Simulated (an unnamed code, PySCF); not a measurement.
Complex: CH4O (SMILES CO) (first 6 atoms) with CH6Si (SMILES C[SiH3]); geometry from B3LYP-D3(BJ)/def2-TZVP.
(charge 0, multiplicity 1):
```xyz
14

C      0.3369    -0.2705    -0.2764
O      0.5299     0.7842     0.6579
H     -0.2144    -1.1086     0.1618
H      1.3268    -0.6210    -0.5648
H     -0.1859     0.0709    -1.1759
H     -0.3309     1.1081     0.9428
C      1.3122     0.3526     3.9911
Si    -0.4075    -0.2995     3.6488
H      1.7805     0.6588     3.0553
H      1.9320    -0.4151     4.4582
H      1.2776     1.2126     4.6625
H     -1.2608     0.7430     3.0184
H     -1.0814    -0.7126     4.9058
H     -0.3761    -1.4728     2.7430
```

Counterpoise-corrected where a basis set is named; no monomer relaxation.

Correlated levels freeze the cores. CBS(a, b) extrapolates the correlation energy as X⁻³ and adds the Hartree–Fock energy of set b.

The values were computed with the unnamed code with Gaussian orbitals; PySCF for the dispersion terms. Each number belongs to the level named beside it.

PBE/def2-TZVPPD gives -68.0 meV for the interaction energy.

Predict the shift from PBE, with its sign, for: PBE-D3(BJ)/def2-TZVPPD, r2SCAN/def2-TZVPPD, B3LYP/def2-TZVPPD, wB97M-V/def2-TZVPPD, B2PLYP/def2-TZVPPD, MP2/CBS(aug-cc-pV(D+d)Z, aug-cc-pV(T+d)Z), MP2/CBS(aug-cc-pV(D+d)Z, aug-cc-pV(T+d)Z) + ΔCCSD(T)/aug-cc-pV(D+d)Z.

PBE-D3(BJ)/def2-TZVPPD -63.1; r2SCAN/def2-TZVPPD -29.7; B3LYP/def2-TZVPPD 43.1; wB97M-V/def2-TZVPPD -55.1; B2PLYP/def2-TZVPPD 7.7; MP2/CBS(aug-cc-pV(D+d)Z, aug-cc-pV(T+d)Z) -48.3; MP2/CBS(aug-cc-pV(D+d)Z, aug-cc-pV(T+d)Z) + ΔCCSD(T)/aug-cc-pV(D+d)Z -51.4 meV. 2 of 7 lie above PBE; the widest gap is to PBE-D3(BJ)/def2-TZVPPD.
